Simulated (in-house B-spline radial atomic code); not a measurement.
**Ionising At⁵⁺ with different functionals**

Computed with an all-electron radial atomic-structure program (B-spline basis): four-component Dirac-Coulomb Hamiltonian, Fermi nucleus of rms radius 5.53912 fm, spin-restricted, spherical fractional occupations for the functionals. The ionisation energy is the difference of two self-consistent energies, [Xe] 4f14 5d10 6s2 → [Xe] 4f14 5d10 6s1, without Breit or QED terms; ε is the level of the shell that loses the electron (mean over j).

Hybrids are left out here: with spherical fractional occupations of an open shell their exact exchange keeps a self-interaction that integer-occupation calculations don't have.

| method | rung | ΔSCF (eV) | -ε(6s) (eV) |
| --- | --- | --- | --- |
| LDA VWN5 | LDA | 75.63 | 69.39 |
| relativistic LDA | LDA | ? | ? |
| LDA PW92 | LDA | 75.62 | 69.39 |
| LDA exchange-only | LDA | 74.09 | 67.85 |
| PBE | GGA | 75.05 | 68.84 |
| PBEsol | GGA | 75.12 | 68.93 |
| BLYP | GGA | 75.15 | 68.89 |
| RPBE | GGA | 74.84 | 68.64 |
| PW91 | GGA | ? | ? |
| BP86 | GGA | 75.21 | 69.03 |
| AM05 | GGA | 75.13 | 68.94 |
| OLYP | GGA | 74.83 | 68.65 |

**Question.** What does PW91 give?

**Answer.** ΔSCF 75.18 eV, and -ε(6s) = 68.97 eV.

**Question.** What does relativistic LDA give?

**Answer.** ΔSCF 75.46 eV, and -ε(6s) = 69.23 eV.

**Question.** How do they compare with the NIST value?

**Answer.** NIST lists 72 eV ± 2 (tabulated theory, ground level to ground level). Errors run from +2.09 to +3.63 eV; all lie within about twice that uncertainty, so the table can't rank the methods.

Cost: 12 timed runs behind this needed 2.2 to 2.7 s of wall time each (median 2.3 s), on one thread (processor not recorded).
